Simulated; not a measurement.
Reactions of `C[O][GeH]([F])[F]`.

Computed with an electronic-structure code on PBE0-D4/def2-TZVP structures; ΔE is electronic, products minus reactants. CCSD(T)/CBS adds triple-zeta CCSD(T) − MP2 to the extrapolated MP2 energy (def2 sets, frozen cores). This one scheme is used for every species, atoms too. DFT in def2-TZVPP. B3LYP here is the variant with VWN-RPA as its local correlation; programs differ in this. No spin–orbit coupling; open shells (•) take unrestricted orbitals. Spin–orbit coupling would lower the free atoms: a little for C, F, O; clearly for Ge. For Ge outer-core shells are correlated without core-valence functions, so the limit isn't a true one: a few kJ/mol of doubt a bond, and 10 to 20 or more in all where bonds break to atoms. Scalar relativity is left out up to krypton. One conformer a species, not always the lowest.

```
                                                     reaction  B3LYP-D4 (eV)
                 `C[O][GeH]([F])[F]` → `[F][GeH2][F]` + `C=O`           1.53
`C[O][GeH]([F])[F]` → `[CH2]` (triplet) + `[OH][GeH]([F])[F]`           3.92
                       `C[O][GeH]([F])[F]` → F₂ + `C[O][GeH]`           7.83
       `C[O][GeH]([F])[F]` + H₂O → `C[O][GeH]([OH])[F]` + H–F           0.31
    `C[O][GeH]([F])[F]` + CH₃SH → `C[S][GeH]([F])[F]` + CH₃OH          -0.02
            `C[O][GeH]([F])[F]` → C• + 2 F• + Ge• + 4 H• + O•          33.95
       `C[O][GeH]([F])[F]` + H₂S → `C[O][GeH]([F])[SH]` + H–F           0.24
  `C[O][GeH]([F])[F]` + CH₃NH₂ → `C[NH][GeH]([F])[F]` + CH₃OH           0.23
            `C[O][GeH]([F])[F]` + H₂ → `[F][GeH2][F]` + CH₃OH           0.32
     `C[O][GeH]([F])[F]` + CH₃OH → `C[O][GeH]([F])[O]C` + H–F           0.32
```

Problem. Give the CCSD(T)/CBS values in the same order. (Estimate.)

Solution. Computed: 1.64, 3.93, 8.22, 0.26, 0.00, 34.41, 0.19, 0.20, 0.35, 0.24 eV.

Largest T1 diagnostic: 0.016, for `C[O][GeH]`.

Wall-clock times of runs on species here (2 to 13 atoms): PBE0-D4/def2-TZVPP single point (19 runs), 0.05 to 7 s each on 2 to 4 threads, plus one NVIDIA H100 GPU for one of the runs; PBE0-D4/def2-TZVP vibrational analysis (16 runs), 0.15 s to 3.4 min each on 2 to 4 threads. They ran on various AMD EPYC, Arm Neoverse and Intel Xeon processors (where recorded). Some hosts and some GPUs were shared, and the program was a development build.
